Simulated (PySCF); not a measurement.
Al(F)(Me)(NCO) (C2H3AlFNO), SMILES [Al]([N]=C=O)([F])[CH3].

Geometry: r2SCAN-D4/def2-SVP. The structure was generated by enumeration; whether it is a known compound was not checked. The values are those of a single conformer.

Two levels are set side by side: TDA-PBE/def2-SVPD (PySCF) and TDA-CAM-B3LYP/def2-SVPD (PySCF). Vertical, same geometry. The lowest singlet is HOMO→LUMO 99 % with PBE and HOMO→LUMO+1 86 % with the other functional; states are paired by order. Differences are taken from unrounded values.

| quantity | TDA-CAM-B3LYP |
|---|---|
| lowest singlet excitation (eV) | 6.45 |
| lowest triplet excitation (TDA) (eV) | 6.20 |
| first bright state (f over 0.05) (eV) | 7.04 |
| its oscillator strength | 0.07 |

Question: What does TDA-PBE give, and how far is it from TDA-CAM-B3LYP? (Estimate from the structure and the level; the computed values follow.)

Answer: 
```json
[
 {"quantity": "lowest singlet excitation (eV)", "TDA-PBE": "5.70", "TDA-PBE minus TDA-CAM-B3LYP": "-0.75"},
 {"quantity": "lowest triplet excitation (TDA) (eV)", "TDA-PBE": "5.55", "TDA-PBE minus TDA-CAM-B3LYP": "-0.65"},
 {"quantity": "first bright state (f over 0.05) (eV)", "TDA-PBE": "6.33", "TDA-PBE minus TDA-CAM-B3LYP": "-0.70"},
 {"quantity": "its oscillator strength", "TDA-PBE": "0.09", "TDA-PBE minus TDA-CAM-B3LYP": "0.02"}
]
```

Functionals without exact exchange tend to place singlet excitations lower, as here. Differences between two approximate levels are no errors against the true value.

Rough cost on one machine, each run with all the roots and properties that it gave: TDA-CAM-B3LYP against TDA-PBE about 4 times.
